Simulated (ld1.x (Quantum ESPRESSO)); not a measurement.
## Pseudopotential generation for Fr: PAW, LDA (PZ), fully relativistic.

* Element: francium
* Generator: ld1.x (Quantum ESPRESSO) 7.5
* Type: PAW
* Functional: LDA (PZ)
* Relativity: fully relativistic
* Frozen core: [Xe] 4f14 5d10
* Valence charge: 9
* Reference configuration: 6s2 6p6 6d0 7s1 7p0
* Partial waves: 6s (bound): rcut 2.55, rcutus 3.00 bohr; 7s (bound): rcut 2.55, rcutus 3.00 bohr; 6p (bound): rcut 3.10, rcutus 4.15 bohr; 7p (bound, empty): rcut 3.10, rcutus 4.15 bohr; 6d (bound, empty): rcut 3.70, rcutus 4.20 bohr; 6d channel at 3.15 Ry: rcut 3.70, rcutus 4.20 bohr; 5f channel at -0.1 Ry: rcut 3.50, rcutus 3.75 bohr
* Local potential: all-electron potential smoothed inside 3.65 bohr (lloc = -1)
* Core correction: Bessel-smoothed model core inside 2.10 bohr
* Augmentation charge: PSQ, inside the norm-conserving radii

Open shells are filled in proportion to 2j + 1 (rel_dist='average').

All-electron outer shells of the reference configuration (LDA (PZ), scalar-relativistic, ld1.x):

| shell | level (eV) | outermost node (bohr) | outermost maximum (bohr) |
| --- | --- | --- | --- |
| 5p | -143.56 | 0.44 | 0.79 |
| 5d | -57.70 | 0.47 | 0.91 |
| 6s | -28.70 | 0.88 | 1.58 |
| 6p | -12.34 | 1.01 | 1.93 |
| 7s | -2.34 | 2.12 | 4.52 |
| 7p | -0.65 | 2.80 | 6.83 |
| 6d | -0.31 | 1.29 | 4.36 |

Results:

| Item | Value |
| --- | --- |
| Configuration tests | test run stopped at test 1 of 7 (negative rho) |
| Density cutoff estimated by the generator | 52 Ry |

The ghost test of this file was not conclusive.

Generation and tests took about 1.8 s on one core of a shared server CPU.
